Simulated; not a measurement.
Reactions of `FC(F)[SiH2][SiH3]`.

Computed with an electronic-structure code on PBE0-D4/def2-TZVP structures; ΔE is electronic, products minus reactants. CBS: MP2 limit from def2 TZ/QZ plus the TZ coupled-cluster correction, frozen cores. This one scheme is used for every species. Functionals use def2-TZVPP. For Br, Ge, Sc outer-core shells are correlated without core-valence functions, which leaves a few kJ/mol of doubt a bond. Scalar relativity is left out up to krypton. Each species was taken in one conformer, which may not be the lowest. Close contacts that the SMILES don't draw, and that count in the energies: Al···F 1.96 Å in `F[CH](F)[AlH2]`.

```json
{"reaction": "`FC(F)[SiH2][SiH3]` + `OBO` → `OBO[SiH2][SiH3]` + `FCF`", "MP2/CBS(def2) (kJ/mol)": "-117", "B2PLYP (kJ/mol)": "-114"}
{"reaction": "`FC(F)[SiH2][SiH3]` + `[AlH2][GeH3]` → `[SiH3][SiH2][GeH3]` + `F[CH](F)[AlH2]`", "MP2/CBS(def2) (kJ/mol)": "-1", "B2PLYP (kJ/mol)": "4"}
{"reaction": "`FC(F)[SiH2][SiH3]` + `OB(Cl)Cl` → `[SiH3]OB(Cl)Cl` + `FC(F)[SiH3]`", "MP2/CBS(def2) (kJ/mol)": "-93", "B2PLYP (kJ/mol)": "-88"}
{"reaction": "`FC(F)[SiH2][SiH3]` + `C=CBBr` → `C=CB[SiH2][SiH3]` + `FC(F)Br`", "MP2/CBS(def2) (kJ/mol)": "136", "B2PLYP (kJ/mol)": "130"}
{"reaction": "`FC(F)[SiH2][SiH3]` + `C[O][Sc]([OH])[Cl]` → `C[O][Sc]([Cl])[O][SiH3]` + `FC(F)[SiH3]`", "MP2/CBS(def2) (kJ/mol)": "-115", "B2PLYP (kJ/mol)": "-112"}
{"reaction": "`FC(F)[SiH2][SiH3]` + `C[SiH2]O` → `C[SiH2]OC(F)F` + `[SiH3][SiH3]`", "MP2/CBS(def2) (kJ/mol)": "-10", "B2PLYP (kJ/mol)": "-16"}
{"reaction": "`FC(F)[SiH2][SiH3]` + `COB(N)O` → `COB(N)O[SiH3]` + `FC(F)[SiH3]`", "MP2/CBS(def2) (kJ/mol)": "-92", "B2PLYP (kJ/mol)": "-90"}
{"reaction": "`FC(F)[SiH2][SiH3]` + `C[O][AlH2]` → `[AlH2][O]C[SiH2][SiH3]` + `FCF`", "MP2/CBS(def2) (kJ/mol)": "-17", "B2PLYP (kJ/mol)": "-13"}
{"reaction": "`FC(F)[SiH2][SiH3]` + `[CH3][GeH2][C]#CF` → `FC#[C][GeH2][SiH3]` + `C[SiH2]C(F)F`", "MP2/CBS(def2) (kJ/mol)": "-27", "B2PLYP (kJ/mol)": "-25"}
{"reaction": "`FC(F)[SiH2][SiH3]` + `[SiH3][SiH2][SiH2][SiH3]` → `[SiH3][SiH2][SiH2][SiH2][SiH2][SiH3]` + `FCF`", "MP2/CBS(def2) (kJ/mol)": "-54", "B2PLYP (kJ/mol)": "-40"}
```

Q: Give the CCSD(T)/CBS values in the same order. (Estimate.)

A: Computed: -113, 2, -85, 131, -108, -12, -85, -15, -24, -52 kJ/mol.

Largest T1 diagnostic: 0.015, for `C[O][Sc]([OH])[Cl]`.

Wall times of runs on species here (5 to 20 atoms): PBE0-D4/def2-TZVPP single point (27 runs), 0.45 to 13 s each on 2 to 4 threads, plus one NVIDIA H100 GPU for 3 of the runs; PBE0-D4/def2-TZVP relaxation (27 runs), 2.4 to 78 s each on 2 to 4 threads, plus one NVIDIA H100 GPU for 3 of the runs; CCSD(T)/def2-TZVPP single point (27 runs), 2.5 s to 17 min each on 2 to 4 threads, plus one NVIDIA H100 GPU for 4 of the runs; PBE0-D4/def2-TZVP vibrational analysis (19 runs), 7 s to 9.3 min each on 2 to 4 threads, plus one NVIDIA H100 GPU for one of the runs. They ran on various AMD EPYC, Arm Neoverse and Intel Xeon processors (where recorded). Some hosts and some GPUs were shared, and the program was a development build.
